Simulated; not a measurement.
Start from `O=CO[SiH2][SiH2]O` and change one atom or group to get `CO[SiH2][SiH2]O`.

PBE0-D4/def2-TZVP geometries, multiplicity 1. Each molecule was computed in one conformer, which needn't be the lowest.

| property | `O=CO[SiH2][SiH2]O` |
| --- | --- |
| size of the dipole moment (PBE/def2-TZVPP) / D | 2.13 |
| LUMO energy (ωB97M-V/def2-TZVPP) / eV | 1.25 |
| LUMO energy (B3LYP/def2-TZVPP) / eV | -1.01 |
| HOMO energy (PBE/def2-TZVPP) / eV | -6.69 |
| HOMO energy (PBE0/def2-TZVPP) / eV | -7.95 |
| LUMO energy (PBE/def2-TZVPP) / eV | -1.86 |

Problem. What does the change do to each property? (An estimate is asked.)

Solution. The program gave:
| property | `CO[SiH2][SiH2]O` | shift |
| --- | --- | --- |
| size of the dipole moment (PBE/def2-TZVPP) / D | 1.71 | -0.42 |
| LUMO energy (ωB97M-V/def2-TZVPP) / eV | 1.01 | -0.24 |
| LUMO energy (B3LYP/def2-TZVPP) / eV | -0.89 | 0.12 |
| HOMO energy (PBE/def2-TZVPP) / eV | -6.44 | 0.25 |
| HOMO energy (PBE0/def2-TZVPP) / eV | -7.68 | 0.27 |
| LUMO energy (PBE/def2-TZVPP) / eV | -1.57 | 0.29 |

Dipoles are sizes alone; their direction can turn.

B3LYP here is the variant with VWN-RPA as its local correlation; programs differ in this.

Positive LUMOs are unbound, so they and the gaps depend on the basis.

Wall-clock times of runs on species here (12 to 13 atoms): PBE0-D4/def2-TZVPP single point (2 runs), 2.1 to 2.5 s each; wB97M-V/def2-TZVPP single point (2 runs), 2.9 to 3.4 s each; PBE0-D4/def2-TZVP relaxation (2 runs), 20 to 21 s each. They ran on one NVIDIA H100 GPU, with 2 threads of AMD EPYC 7R13. The hosts and some GPUs were shared, so the times are rough. The program was a development build.
